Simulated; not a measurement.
Question: Charge is removed step by step from the 3p3/2 level of Hg56+, starting from [Ne] 3s2 3p(1/2: 2, 3/2: 4) 3d6. Code: a radial shooting solver on a logarithmic mesh with Libxc functionals. Model: Dirac Kohn-Sham, PBE, spin-unpolarised, spherical densities, point nucleus; open shells fill j = l - 1/2 first. At the starting occupation the eigenvalue is -6030.7 eV. Estimate the energy to remove one whole electron from this level, the eigenvalue at the end, and how far E(n) bends from a straight line.

Answer: Delta-SCF 6095.9 eV; final eigenvalue -6161.2 eV; the deviation from the straight line is -16.314 eV at 0.5 electron removed, the largest on the grid computed. Slater's transition state (half an electron removed) gives 6095.9 eV. Integrating minus the eigenvalue over the occupation (Janak's theorem) gives 6095.9 eV. The mean slope of the eigenvalue, de/dn, is 131 eV per electron.

Timing: 9 timed runs behind this took 0.07 s of wall time each, on one thread (processor not recorded).
